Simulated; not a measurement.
A set of 12 reactions (hydrogenolysis), with CCSD(T)/CBS values in kJ/mol:

```json
{"reaction": "`[F][Al]([F])[Zn][O][SiH3]` + H₂ → `[SiH3][O][ZnH]` + `[F][AlH][F]`", "ΔE": "29.8"}
{"reaction": "`C#CC(=O)[SiH3]` + H₂ → `C#CC=O` + SiH₄", "ΔE": "-36.8"}
{"reaction": "`[SiH3][SiH2][SnH3]` + H₂ → `[SiH3][SnH3]` + SiH₄", "ΔE": "-9.7"}
{"reaction": "`BO[SiH](S)Cl` + H₂ → `BO[SiH2]S` + HCl", "ΔE": "83.2"}
{"reaction": "`O[SiH](I)CF` + H₂ → `FC[SiH2]I` + H₂O", "ΔE": "81.0"}
{"reaction": "`BB(F)BF` + H₂ → `FBBF` + BH₃", "ΔE": "-37.5"}
{"reaction": "`CCC#CF` + H₂ → `C#CCC` + H–F", "ΔE": "-170.9"}
{"reaction": "`[F][Ga]([SiH3])[Cl]` + H₂ → `[F][GaH][SiH3]` + HCl", "ΔE": "111.0"}
{"reaction": "`N[SiH2]B[CH2][AlH2]` + H₂ → `CB[SiH2]N` + `[AlH3]`", "ΔE": "57.0"}
{"reaction": "`CN(C)[Si](O)(O)O` + H₂ → `CN(C)[SiH](O)O` + H₂O", "ΔE": "93.2"}
{"reaction": "`CO[Si]F` + H₂ → `CO[SiH]` + H–F", "ΔE": "178.5"}
{"reaction": "`[F][Ga]([Cl])[Br]` + H₂ → `[F][GaH][Br]` + HCl", "ΔE": "81.7"}
```

Gas-phase electronic energies from the program, PBE0-D4/def2-TZVP geometries. CBS: MP2 limit from def2 TZ/QZ plus the TZ coupled-cluster correction, frozen cores. This one scheme is used for every species. Functionals use def2-TZVPP. B3LYP here is the variant with VWN-RPA as its local correlation; programs differ in this. Elements past krypton have def2 core potentials. For Br, Ga, I, Sn outer-core shells are correlated without core-valence functions, which leaves a few kJ/mol of doubt a bond. Scalar relativity is left out up to krypton. Each species was taken in one conformer, which may not be the lowest. Close contacts that the SMILES don't draw, and that count in the energies: H···Al 1.86 Å in `N[SiH2]B[CH2][AlH2]`.

(1) Give the mean, mean absolute and largest difference (level minus CCSD(T)/CBS, kJ/mol) for: B3LYP-D4, ωB97X-V, ωB97M-V, B2PLYP, PBE, PBE0, HF/def2-TZVPP, CCSD/def2-TZVPP, CCSD(T)/def2-TZVPP, HF/def2-QZVPP, SCS-MP2/def2-QZVPP, HF/CBS(def2), MP2/CBS(def2), CCSD/CBS(def2). (An estimate is asked.)

The largest T1 diagnostic in the set is 0.016, for `[SiH3][O][ZnH]` (customary mark 0.02).

CCSD(T)/CBS is a level of theory with its own doubt, and the functionals carry their triple-zeta basis error, so these figures describe this set and don't rank the functionals.

## Answers

(1) The program gave:
```tsv
level	mean	mean absolute	largest
B3LYP-D4	1.6	4.3	18.6
ωB97X-V	-0.4	5.1	19.5
ωB97M-V	1.2	4.3	15.3
B2PLYP	-2.5	5.6	-15.8
PBE	2.4	8.3	27.9
PBE0	-1.6	5.8	18.2
HF/def2-TZVPP	-18.9	19.1	-79.2
CCSD/def2-TZVPP	-6.7	7.1	-17.2
CCSD(T)/def2-TZVPP	-2.3	3.3	-7.3
HF/def2-QZVPP	-18.8	19.0	-79.0
SCS-MP2/def2-QZVPP	-1.7	4.4	-10.3
HF/CBS(def2)	-18.8	19.0	-79.0
MP2/CBS(def2)	4.5	5.8	10.6
CCSD/CBS(def2)	-4.4	4.4	-14.3
```

Wall times of runs on species here (2 to 16 atoms): PBE0-D4/def2-TZVPP single point (32 runs), 0.05 to 9.6 s each on 2 to 4 threads, plus one NVIDIA H100 GPU for 3 of the runs; wB97X-V/def2-TZVPP single point (32 runs), 0.15 to 14 s each on 2 to 4 threads, plus one NVIDIA H100 GPU for 3 of the runs; MP2/def2-QZVPP single point (22 runs), 6.5 to 36 s each on 2 to 4 threads, plus one NVIDIA H100 GPU for 2 of the runs; PBE0-D4/def2-TZVP vibrational analysis (27 runs), 0.15 s to 3.2 min each on 2 to 4 threads, plus one NVIDIA H100 GPU for 2 of the runs. They ran on various AMD EPYC, Arm Neoverse and Intel Xeon processors (where recorded). Some hosts and some GPUs were shared, and the program was a development build.
